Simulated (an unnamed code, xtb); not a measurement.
One start relaxed at several levels (xtb for GFN2-xTB, else the unnamed code in def2-TZVP; the unnamed code runs restricted): C2H5FSi2 (intended: SMILES FC1=C([SiH3])[SiH2]1), unrefined distance-geometry conformer 5.

```xyz
10

F     -0.6423    -0.4748    -2.6484
C     -0.0091    -0.3739    -1.4273
C     -0.0567    -0.0288    -0.1447
Si    -1.1398     0.6794     1.1986
Si     1.6030    -0.6986    -0.5840
H     -0.3232     1.2904     2.2434
H     -1.9927     1.7637     0.6327
H     -2.0095    -0.3623     1.7257
H      2.6555     0.3035    -0.6711
H      1.9150    -2.0987    -0.3248
```
Charge 0, spin multiplicity 1.

Saddle points are followed down their imaginary modes. Bonds are judged by distance (1.2 times the sum of covalent radii, 1.32 for bridging hydrogen, 1.5 where pieces are held stiffly; atoms across a flat four-ring of two O, N, S or halogen bridges, and doubly bridged s-block atoms, are not joined).

| level | first stationary point | lowering from it (kcal/mol) | final structure | point group | C–C bonds (Å) | C–F bonds (Å) | C–Si bonds (Å) | lowest mode (cm⁻¹) | rough cost (core-s, shared machine) |
|---|---|---|---|---|---|---|---|---|---|
| GFN2-xTB | first-order saddle, 27i cm⁻¹ | 0.1 | same bonds | C1 | 1.340 | 1.345 | 1.851 to 1.902 | 40 | - |
| PBE | minimum | 0.0 | same bonds | Cs | 1.337 | 1.339 | 1.803 to 1.872 | 68 | 300 |
| B3LYP (VWN5) | minimum | 0.0 | same bonds | Cs | (withheld) | (withheld) | (withheld) | 66 | 500 |

Q: Estimate the withheld B3LYP (VWN5) entries.

A: 
- B3LYP (VWN5), C–C bonds (Å): 1.327
- B3LYP (VWN5), C–F bonds (Å): 1.334
- B3LYP (VWN5), C–Si bonds (Å): 1.791 to 1.860
